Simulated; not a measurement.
Input (RI-MP2/def2-QZVPPD):
A basis named .json is the Basis Set Exchange file of that set.

Input:
```yaml
crystal:
  periodic: [false, false, false]
  atoms:
    - {symbol: K, position_ang: [-0.00000000, -0.00000000, -1.98622517]}
    - {symbol: K, position_ang: [0.00000000, 0.00000000, 1.98622517]}
basis:
  gaussian:
    orbitals: def2-QZVPPD.json
    fitting: {mean_field: def2-universal-jkfit, correlation: def2-QZVPPD-RIFIT.json}
magnetization: {spin_polarized: false}
correlation: {method: mp2, electrons: outside_noble_gas}
```

End of the output:

```
integrals: 0.06 GiB planned
320 factors; integrals over basis functions are off by at most 6.8e-1 eV
398 factors; integrals over basis functions are off by at most 6.6e-1 eV
mean field: 0.26 GiB planned
mean field evaluation 1: about -32608.0113 eV, gradient 2.9e0 eV
mean field evaluation 2: about -32608.0536 eV, gradient 9.6e-1 eV
mean field evaluation 4: about -32608.0643 eV, gradient 5.4e-2 eV
mean field -32608.06430620 eV, -1198.3242607132 hartree, gradient 2.4e-6 eV, S^2 0.000000; 0 other end points of the search recorded, 0 dependent functions left out; unrestricted orbitals would lower it
mean field evaluation 8: about -32608.0870 eV, gradient 2.1e0 eV
18 core orbitals not correlated
reference -32608.06430620 eV, -1198.3242607132 hartree; 1, 1 occupied and 121, 121 virtual orbitals, 398 factors
second order -0.45095677 eV of doubles, -0.00000000 eV of singles
Total energy: -32608.51526297 eV, -1198.3408330687 hartree
```
